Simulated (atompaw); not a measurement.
Ru: PAW (atompaw) pseudisation with PBE, scalar-relativistic reference atom.

atompaw 4.2.0.5 was run on this input:

```
Ru 44
GGA-PBE scalarrelativistic loggrid 1500 logderivrange -7 5 301
5 5 4 0 0 0
5 0 0
5 1 0
4 2 8
0 0 0
c
c
c
v
v
c
c
v
v
c
v
2
1.70 1.60 1.35 1.00
n
n
y
0.6
n
bloechl sinc
bessel
PWSCFOUT
UPFDX 0.0125d0 UPFXMIN -7.d0 UPFZMESH 44.d0
END
```

Command:

```bash
atompaw < Ru.input > Ru.log
```

Output (summary file):

```
[... start of the log left out ...]

 Radial integration grid is logarithmic
 r0 =   1.9588811E-04 h =   8.6190767E-03   n =      1500 rmax =   8.0000000E+01

 Scalar relativistic calculation

 SCatom converged in   4 iterations
   nz     =  44.00
   delta  =       8.471174045888E-16

 Valence Electron Orbital energies:
  n  l      occupancy      energy
   4  0      2.0000000E+00 -5.4090836E+00
   5  0      0.0000000E+00 -2.4960584E-01
   4  1      6.0000000E+00 -3.2155467E+00
   5  1      0.0000000E+00 -3.8153172E-02
   4  2      8.0000000E+00 -2.3163545E-01

 Total energy
   Total                    :    -9061.52972019676417
   Valence                  :     -431.01569398317116

 PAW parameters:
       lmax =            2
         rc =    1.7122468616551869
        irc =         1054
   rc_shape =    1.6119841478095356
    rc_vloc =    1.3567083207390076
    rc_core =    1.0033484806414756

iter nodes cp cpmin cpmax 999 1 1.1695491E+01 1.1125130E+01 1.0000000E+02
iter nodes del 999 1 -0.45913841336380734
bsolv iter cp 1000 11.236352708560785
iter nodes cp cpmin cpmax 1000 1 1.1236353E+01 1.1125130E+01 1.0000000E+02
iter nodes del 1000 1 -0.79809767219983119
terminating projector 1000
```

The run stopped because the iteration for the Blöchl projector did not settle.

The run took about 8.8 s on one core of a shared server CPU.
